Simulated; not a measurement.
Reactions of `[SiH3][O][GaH2]`.

Computed with an electronic-structure code on PBE0-D4/def2-TZVP structures; ΔE is electronic, products minus reactants. CBS: MP2 limit from def2 TZ/QZ plus the TZ coupled-cluster correction, frozen cores. This one scheme is used for every species. Double bonds are as drawn, so ΔE can hold a change between cis and trans. DFT in def2-TZVPP. def2 core potentials past Kr. For Br, Ga, Sn outer-core shells are correlated without core-valence functions, which leaves a few kJ/mol of doubt a bond. Scalar relativity is left out up to krypton. One conformer a species, not always the lowest. Close contacts that the SMILES don't draw, and that count in the energies: Ga···Cl 2.78 Å in `Cl[SiH2][CH2][GaH2]`; Ga···O 2.21 Å in `OC[CH2][GaH2]`.

| reaction | ωB97X-V (eV) | B2PLYP (eV) | MP2/CBS(def2) (eV) | CCSD(T)/CBS(def2) (eV) |
| --- | --- | --- | --- | --- |
| `[SiH3][O][GaH2]` + `F[CH]([SiH3])[SnH3]` → `F[CH]([SiH3])[GaH2]` + `[SiH3][O][SnH3]` | 0.40 | 0.43 | 0.41 | 0.39 |
| `[SiH3][O][GaH2]` + `BO` → `B[O][GaH2]` + `O[SiH3]` | 0.25 | 0.24 | 0.27 | 0.27 |
| `[SiH3][O][GaH2]` + `CB1CN1` → `CB1CN1[SiH3]` + `[OH][GaH2]` | 0.30 | 0.30 | 0.26 | 0.28 |
| `[SiH3][O][GaH2]` + `N[Si](N)(O)O` → `N[Si](N)(O)O[SiH3]` + `[OH][GaH2]` | -0.05 | -0.04 | -0.06 | -0.06 |
| `[SiH3][O][GaH2]` + `C[Si](C)(C)C` → `C[Si](C)(C)[GaH2]` + `CO[SiH3]` | 1.84 | 1.90 | 2.00 | 1.88 |
| `[SiH3][O][GaH2]` + `BC[SiH2]Cl` → `Cl[SiH2][CH2][GaH2]` + `BO[SiH3]` | -0.49 | -0.46 | -0.55 | -0.54 |
| `[SiH3][O][GaH2]` + `C[NH][AlH][OH]` → `C[NH][AlH][O][SiH3]` + `[OH][GaH2]` | -0.13 | -0.13 | -0.13 | -0.13 |
| `[SiH3][O][GaH2]` + `O/C=N/CF` → `O/C=[N]/[GaH2]` + `FCO[SiH3]` | 0.67 | 0.66 | 0.67 | 0.66 |
| `[SiH3][O][GaH2]` + `ClB(Cl)Br` → `[SiH3][O][GaH][Br]` + `ClBCl` | -0.77 | -0.79 | -0.73 | -0.77 |
| `[SiH3][O][GaH2]` + `CCO` → `OC[CH2][GaH2]` + `O[SiH3]` | 0.79 | 0.86 | 0.73 | 0.74 |

Largest T1 diagnostic: 0.016, for `O/C=[N]/[GaH2]`.

Wall times of runs on species here (4 to 17 atoms): PBE0-D4/def2-TZVPP single point (28 runs), 0.65 to 7 s each on 2 to 4 threads, plus one NVIDIA H100 GPU for 3 of the runs; PBE0-D4/def2-TZVP vibrational analysis (22 runs), 13 s to 6.5 min each on 2 to 4 threads. They ran on various AMD EPYC, Arm Neoverse and Intel Xeon processors (where recorded). Some hosts and some GPUs were shared, and the program was a development build.
